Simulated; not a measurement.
Two isomers of C2H7ClO2Si: A = `CO[Si](C)(O)Cl`, B = `CO[SiH](Cl)OC`.

Gas-phase electronic energies from the program, PBE0-D4/def2-TZVP geometries. CCSD(T)/CBS is the MP2 limit (def2-TZVPP, def2-QZVPP) plus CCSD(T) − MP2 in def2-TZVPP, frozen cores. DFT in def2-TZVPP. B3LYP here is the variant with VWN-RPA as its local correlation; programs differ in this. Each species was taken in one conformer, which may not be the lowest.

Which is lower in electronic energy at CCSD(T)/CBS, and by how much? (An estimate is asked.)

The program gave: A, by 27.6 kcal/mol.

Give E(B) − E(A) in kcal/mol with r2SCAN-D4, MP2/def2-TZVPP, CCSD/def2-TZVPP, HF/def2-TZVPP, ωB97M-V, B2PLYP, B3LYP. (Estimate.)

The calculation gave: r2SCAN-D4 27.9, MP2/def2-TZVPP 28.5, CCSD/def2-TZVPP 26.6, HF/def2-TZVPP 23.3, ωB97M-V 27.7, B2PLYP 26.2, B3LYP 25.2. None reverses the order clearly.

Largest T1 diagnostic: 0.011.

The D4 term adds +0.8 kcal/mol with B3LYP and +0.5 kcal/mol with PBE0; it sums over pairs of atoms, weighted by their polarisabilities, and B3LYP, whose exchange is more repulsive, gets the larger term. In def2-TZVPP, CCSD(T) changes the Hartree–Fock value by +3.7 kcal/mol (the triples alone add +0.3 kcal/mol) and MP2 changes it by +5.2 kcal/mol.

Wall-clock times of runs on species here (13 atoms): PBE0-D4/def2-TZVPP single point (2 runs), 3.6 to 14 s each; PBE0-D4/def2-TZVP relaxation (2 runs), 44 to 49 s each. They ran on one NVIDIA H100 GPU, with 2 threads of AMD EPYC 7R13. The hosts and some GPUs were shared, and the program was a development build.
